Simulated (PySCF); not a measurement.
NO2, charge -1, singlet, geometry from GFN2-xTB (a state made from the parent by changing its charge) (in this run its highest filled SCF level lies above zero, so its values depend strongly on the basis, on diffuse functions most of all); R2SCAN/6-31G** (PySCF).

Here is a job for PySCF.
```python
from pyscf import gto, scf, dft

mol = gto.Mole()
mol.atom = '''
    O     1.084269   -0.211408   -0.000159
    N     0.004207    0.460245    0.011522
    O    -1.087950   -0.191307   -0.009923
'''
mol.basis = '6-31g**'
mol.charge = -1
mol.spin = 0
mol.verbose = 4
mol.build()

mf = dft.RKS(mol)
mf.xc = 'r2scan'
mf.level_shift = 1.0
mf.max_cycle = 100
mf.kernel()
```

What the program printed (banner, timings and long lists left out):

```
PySCF version 2.14.0

[INPUT] verbose = 4
[INPUT] num. atoms = 3
[INPUT] num. electrons = 24
[INPUT] charge = -1
[INPUT] spin (= nelec alpha-beta = 2S) = 0
[INPUT] symmetry False subgroup None
[INPUT] Mole.unit = angstrom
[INPUT] Symbol           X                Y                Z      unit          X                Y                Z       unit  Magmom
[INPUT]  1 O      1.084269000000  -0.211408000000  -0.000159000000 AA    2.048971455356  -0.399503220542  -0.000300466454 Bohr   0.0
[INPUT]  2 N      0.004207000000   0.460245000000   0.011522000000 AA    0.007950077806   0.869737000200   0.021773424407 Bohr   0.0
[INPUT]  3 O     -1.087950000000  -0.191307000000  -0.009923000000 AA   -2.055927537221  -0.361517835712  -0.018751752334 Bohr   0.0

nuclear repulsion = 62.1873516087029
number of shells = 18
number of NR pGTOs = 81
number of NR cGTOs = 42
basis = 6-31g**
ecp = {}

******** <class 'pyscf.dft.rks.RKS'> ********
method = RKS
initial guess = minao
damping factor = 0
level_shift factor = 1.0
DIIS = <class 'pyscf.scf.diis.CDIIS'>
diis_start_cycle = 1
diis_space = 8
diis_damp = 0
SCF conv_tol = 1e-09
SCF conv_tol_grad = None
SCF max_cycles = 100
direct_scf = True
direct_scf_tol = 1e-13
XC library pyscf.dft.libxc version 7.1.2
    S. Lehtola, C. Steigemann, M. J. T. Oliveira, and M. A. L. Marques,  SoftwareX 7, 1–5 (2018)
XC functionals = r2scan
    J. W. Furness, A. D. Kaplan, J. Ning, J. P. Perdew, and J. Sun,  J. Phys. Chem. Lett. 11, 8208–8215 (2020)
    J. W. Furness, A. D. Kaplan, J. Ning, J. P. Perdew, and J. Sun,  J. Phys. Chem. Lett. 11, 9248–9248 (2020)
    J. W. Furness, A. D. Kaplan, J. Ning, J. P. Perdew, and J. Sun,  J. Phys. Chem. Lett. 11, 8208–8215 (2020)
    J. W. Furness, A. D. Kaplan, J. Ning, J. P. Perdew, and J. Sun,  J. Phys. Chem. Lett. 11, 9248–9248 (2020)
radial grids:
    Treutler-Ahlrichs [JCP 102, 346 (1995); DOI:10.1063/1.469408] (M4) radial grids

becke partition: Becke, JCP 88, 2547 (1988); DOI:10.1063/1.454033
pruning grids: <function nwchem_prune>
grids dens level: 3
symmetrized grids: False
atomic radii adjust function: <function treutler_atomic_radii_adjust>
small_rho_cutoff = 0
Set gradient conv threshold to 3.16228e-05
Initial guess from minao.
tot grids = 42072
init E= -205.281108675151
  HOMO = 0.261608309470308  LUMO = 0.49669940899927  gap/eV = 6.39715
cycle= 1 E= -204.740077343783  delta_E= 0.541  |g|= 1.19  |ddm|= 2.15
  HOMO = 0.200298758219891  LUMO = 1.14510058018877  gap/eV = 25.70937
cycle= 2 E= -204.971757697559  delta_E= -0.232  |g|= 0.539  |ddm|= 0.896
  HOMO = 0.109324223769191  LUMO = 1.21886628072254  gap/eV = 30.19218
cycle= 3 E= -205.008042880696  delta_E= -0.0363  |g|= 0.27  |ddm|= 0.237
  HOMO = 0.10430784596925  LUMO = 1.21710471342998  gap/eV = 30.28075
cycle= 4 E= -205.018162939536  delta_E= -0.0101  |g|= 0.124  |ddm|= 0.108
  HOMO = 0.100673343682224  LUMO = 1.21367210155473  gap/eV = 30.28624
cycle= 5 E= -205.020477528592  delta_E= -0.00231  |g|= 0.0523  |ddm|= 0.0548
  HOMO = 0.101823491432615  LUMO = 1.2148283799303  gap/eV = 30.28641
cycle= 6 E= -205.020925775847  delta_E= -0.000448  |g|= 0.024  |ddm|= 0.0269
  HOMO = 0.100699196455958  LUMO = 1.2135636651676  gap/eV = 30.28258
cycle= 7 E= -205.021026458805  delta_E= -0.000101  |g|= 0.0122  |ddm|= 0.0134
  HOMO = 0.100925313852811  LUMO = 1.21383231311086  gap/eV = 30.28374
cycle= 8 E= -205.021056505363  delta_E= -3e-05  |g|= 0.00613  |ddm|= 0.00816
  HOMO = 0.100881854777618  LUMO = 1.21380083290665  gap/eV = 30.28407
cycle= 9 E= -205.021065431257  delta_E= -8.93e-06  |g|= 0.00315  |ddm|= 0.00484
  HOMO = 0.100897399251966  LUMO = 1.21381269078045  gap/eV = 30.28397
cycle= 10 E= -205.021068310996  delta_E= -2.88e-06  |g|= 0.00171  |ddm|= 0.00299
  HOMO = 0.100887487980548  LUMO = 1.2138101046215  gap/eV = 30.28417
cycle= 11 E= -205.021069360593  delta_E= -1.05e-06  |g|= 0.000945  |ddm|= 0.00193
  HOMO = 0.100890352310098  LUMO = 1.21381357189948  gap/eV = 30.28418
cycle= 12 E= -205.021069763849  delta_E= -4.03e-07  |g|= 0.000573  |ddm|= 0.00127
  HOMO = 0.100894355101531  LUMO = 1.21381891059242  gap/eV = 30.28422
cycle= 13 E= -205.021069934619  delta_E= -1.71e-07  |g|= 0.000372  |ddm|= 0.000854
  HOMO = 0.100894178702382  LUMO = 1.21382052680638  gap/eV = 30.28427
cycle= 14 E= -205.021070009575  delta_E= -7.5e-08  |g|= 0.000267  |ddm|= 0.000585
  HOMO = 0.100890707675921  LUMO = 1.21381643840571  gap/eV = 30.28425
cycle= 15 E= -205.021070045333  delta_E= -3.58e-08  |g|= 0.000202  |ddm|= 0.000398
  HOMO = 0.100896333755149  LUMO = 1.21382280817847  gap/eV = 30.28427
cycle= 16 E= -205.021070062924  delta_E= -1.76e-08  |g|= 0.000156  |ddm|= 0.000279
  HOMO = 0.100896013950991  LUMO = 1.21382252970412  gap/eV = 30.28427
cycle= 17 E= -205.021070071915  delta_E= -8.99e-09  |g|= 0.000122  |ddm|= 0.000195
  HOMO = 0.100896155493404  LUMO = 1.21382262797246  gap/eV = 30.28427
cycle= 18 E= -205.021070076688  delta_E= -4.77e-09  |g|= 9.37e-05  |ddm|= 0.000137
  HOMO = 0.100895633954709  LUMO = 1.21382217266826  gap/eV = 30.28427
cycle= 19 E= -205.021070079205  delta_E= -2.52e-09  |g|= 7.26e-05  |ddm|= 9.57e-05
  HOMO = 0.100895864252948  LUMO = 1.21382242116369  gap/eV = 30.28427
cycle= 20 E= -205.021070080579  delta_E= -1.37e-09  |g|= 5.52e-05  |ddm|= 6.81e-05
  HOMO = 0.100895993359247  LUMO = 1.21382254142708  gap/eV = 30.28427
cycle= 21 E= -205.021070081315  delta_E= -7.35e-10  |g|= 4.2e-05  |ddm|= 4.82e-05
  HOMO = 0.100896012789001  LUMO = 1.21382258487092  gap/eV = 30.28427
cycle= 22 E= -205.021070081716  delta_E= -4.01e-10  |g|= 3.19e-05  |ddm|= 3.41e-05
  HOMO = 0.100895932316103  LUMO = 1.21382249698252  gap/eV = 30.28427
cycle= 23 E= -205.021070081936  delta_E= -2.2e-10  |g|= 2.39e-05  |ddm|= 2.42e-05
  HOMO = 0.100895295570466  LUMO = 0.213820770948648  gap/eV = 3.07286
Extra cycle  E= -205.021070081465  delta_E= 4.71e-10  |g|= 6.16e-05  |ddm|= 7.1e-05
converged SCF energy = -205.021070081465
```
